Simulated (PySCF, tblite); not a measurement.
C7H12NOP.
Geometry (GFN2-xTB, Å), atoms numbered from 1 in this order:
```xyz
22
C7H12NOP angstrom
N      3.203   -1.914    0.354
C      2.991   -0.825    0.629
C      2.726    0.552    0.957
C      1.502    1.087    0.204
P     -0.088    0.301    0.797
C     -0.153   -1.205   -0.297
C     -1.612   -1.642   -0.432
O     -2.409   -0.706   -1.117
C     -2.563    0.506   -0.421
C     -1.254    1.284   -0.273
H      3.615    1.138    0.704
H      2.561    0.622    2.037
H      1.624    0.943   -0.874
H      1.414    2.160    0.401
H      0.257   -0.977   -1.285
H      0.431   -2.011    0.149
H     -1.678   -2.561   -1.020
H     -2.034   -1.833    0.568
H     -3.285    1.084   -1.005
H     -2.988    0.314    0.578
H     -1.458    2.247    0.202
H     -0.813    1.456   -1.258
```

Computed with PBE0/pcSseg-1 in PySCF (dipole) on a GFN2-xTB geometry, gas phase.

Take the most abundant isotopes and a rigid rotor. The values belong to one conformer with, in the numbering `[N:1]#[C:2][CH2:3][CH2:4][P:5]1[CH2:6][CH2:7][O:8][CH2:9][CH2:10]1`, C2–C3–C4–P5 69°, C3–C4–P5–C6 -88°, C4–P5–C6–C7 -155°, P5–C6–C7–O8 66°, C6–C7–O8–C9 -66°, C7–O8–C9–C10 66°.

Q: Give the principal moments of inertia and the rotational constants in GHz.

A: Ia = 221.78, Ib = 710.15, Ic = 870.73 u·Å²; 505379 MHz·u·Å²/I gives 2279, 711.6 and 580.4 MHz, that is A = 2.2788, B = 0.7116, C = 0.5804 GHz.

Q: Classify the top.

A: An asymmetric top. Ray's parameter κ = (2B − A − C)/(A − C) = -0.845; −1 is the prolate and +1 the oblate limit.

Q: What does the inertial defect say?

A: Not planar: Δ = Ic − Ia − Ib = -61.20 u·Å². For a rigid frame Δ = −2 Σ m c², so Σ m c² = 30.60 u·Å² lies off the ab plane: 10.82 from hydrogen and 19.78 from heavier atoms. The atom farthest from that plane is 1.52 Å away.

Q: Give the other two planar moments, Paa and Pbb, and the rms extents of the mass along the axes.

A: Paa = Σ m a² = (Ib + Ic − Ia)/2 = 679.55 and Pbb = Σ m b² = (Ia + Ic − Ib)/2 = 191.18 u·Å². With the mass M = 157.07 u, the rms extents √(P/M) along a, b and c are 2.08, 1.10, 0.44 Å.

Q: List the rotational levels J(Ka,Kc) to J = 5 (K).

A: Above 0(0,0), as E/k:
J = 1: 1(0,1) 0.062, 1(1,1) 0.137, 1(1,0) 0.144
J = 2: 2(0,2) 0.186, 2(1,2) 0.255, 2(1,1) 0.274, 2(2,1) 0.499, 2(2,0) 0.500
J = 3: 3(0,3) 0.370, 3(1,3) 0.431, 3(1,2) 0.469, 3(2,2) 0.685, 3(2,1) 0.687, 3(3,1) 1.078, 3(3,0) 1.078
J = 4: 4(0,4) 0.614, 4(1,4) 0.666, 4(1,3) 0.729, 4(2,3) 0.933, 4(2,2) 0.939, 4(3,2) 1.326, 4(3,1) 1.326, 4(4,1) 1.874, 4(4,0) 1.874
J = 5: 5(0,5) 0.917, 5(1,5) 0.959, 5(1,4) 1.053, 5(2,4) 1.242, 5(2,3) 1.255, 5(3,3) 1.637, 5(3,2) 1.638, 5(4,2) 2.185, 5(4,1) 2.185, 5(5,1) 2.889, 5(5,0) 2.889
Those of J = 1 are B + C, A + C and A + B.

Q: Which lines would a microwave search look for?

A: The dipole components are |μa| = 0.40 D, |μb| = 3.86 D, |μc| = 0.21 D. Intensities carry the squares of the components, which stand as 0.01 : 1.00 : 0.00 (a : b : c). Some lines, for components of 0.1 D or more:

```csv
type,branch,"J(Ka,Kc)",MHz,lower level (cm⁻¹)
b,R,"4(1,3) ← 3(2,2)",904,0.476
c,Q,"4(1,4) ← 4(0,4)",1073,0.427
b,Q,"3(1,2) ← 3(0,3)",2061,0.257
c,Q,"5(2,4) ← 5(1,4)",3950,0.732
b,R,"2(2,1) ← 1(1,0)",7417,0.100
c,R,"2(2,0) ← 1(1,0)",7425,0.100
b,R,"2(2,0) ← 1(1,1)",7556,0.095
b,Q,"3(3,1) ← 3(2,2)",8168,0.476
b,Q,"4(3,2) ← 4(2,3)",8190,0.649
b,R,"3(2,2) ← 2(1,1)",8578,0.190
c,Q,"4(4,1) ← 4(3,1)",11413,0.922
c,R,"3(3,1) ← 2(2,1)",12045,0.347
c,R,"5(3,2) ← 4(2,2)",14566,0.653
c,R,"5(3,3) ← 4(2,3)",14674,0.649
c,Q,"5(5,1) ← 5(4,1)",14678,1.519
b,R,"4(4,1) ← 3(3,0)",16598,0.749
c,R,"4(4,0) ← 3(3,0)",16598,0.749
b,R,"4(4,0) ← 3(3,1)",16599,0.749
c,R,"5(4,1) ← 4(3,1)",17891,0.922
c,R,"5(5,0) ← 4(4,0)",21156,1.303
```

Its GFN2-xTB frequencies are all real (lowest 29 cm⁻¹). These are rigid-rotor constants of the computed structure; measured ground-state constants (B0) also hold zero-point vibration. Quadrupole hyperfine structure (14N) is left out.

On Arm Neoverse V1, one thread, shared host with 32 logical CPUs at a one-minute load of 7.0, this took 54 s and 1.1 GiB of memory at its peak. This is the PBE0/pcSseg-1 job that gave the dipole, with the shieldings it also computed.
